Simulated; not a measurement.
Reading a saddle point

A first-order saddle point of CH6OSSi, singlet, PBE0-D4/def2-TZVP, with one imaginary mode of 462i cm⁻¹:

```
10
angstrom
Si -0.5123 -0.3411 -0.5789
S 1.3879 1.0788 -1.2823
O 0.2276 -1.5548 -1.1933
H 1.3676 -0.3050 -1.5988
H -1.6011 0.3614 -1.3147
C -0.6941 -0.0580 1.2462
H 2.0725 0.8605 -0.1464
H -0.9098 0.9896 1.4689
H 0.1977 -0.3738 1.7904
H -1.5357 -0.6573 1.6088
```

Program: an electronic-structure code. Basis: def2-TZVPP and def2-QZVPP. Cores are frozen in the correlated methods. Extrapolation: Hartree–Fock as exp(−7.88 √X), correlation as X^−2.97.

Task: Which contacts change along the imaginary mode, and what lies on either side? (Judge from chemistry; the calculation decides.)

Result: Computed: The step is CH₆OSSi ([CH3][SiH]([OH])[SH]) → CH₄OSi ([CH3][SiH][O]) + H₂S (still joined by a long Si–S bond), with the molecules in contact on both sides. Shortening one way: S2–H4; lengthening the same way: Si1–S2, O3–H4.
```json
{"pair": "S2–H4", "one side (Å)": "3.27", "saddle (Å)": "1.42", "other side (Å)": "1.34"}
{"pair": "Si1–S2", "one side (Å)": "2.14", "saddle (Å)": "2.47", "other side (Å)": "2.57"}
{"pair": "O3–H4", "one side (Å)": "0.96", "saddle (Å)": "1.74", "other side (Å)": "3.00"}
```

Task: Which side is lower, and how far does the saddle lie above each? (To be estimated.)

Result: By the calculation: The side with Si1–S2, O3–H4 short is lower by 50.50 kcal/mol; the saddle lies 53.94 kcal/mol above it and 3.44 kcal/mol above the other (CCSD(T) at an estimated basis limit (MP2 extrapolated from triple and quadruple zeta, plus CCSD(T) − MP2 in triple zeta); electronic energies).

The T1 diagnostic stays at or below 0.016.

Labels in which every atom is bracketed show which atoms are joined, not bond orders.

For scale, one of the runs: CCSD(T)/def2-TZVPP, 230 basis functions, launched by `dft run in.yaml --threads 4 --pin off --events-out ev --progress --plain --max-ram 9574MiB`. Time: 69 s of wall clock on 4 CPU threads of an Arm Neoverse V2; the host was shared. Peak host memory: 3.7 GiB.
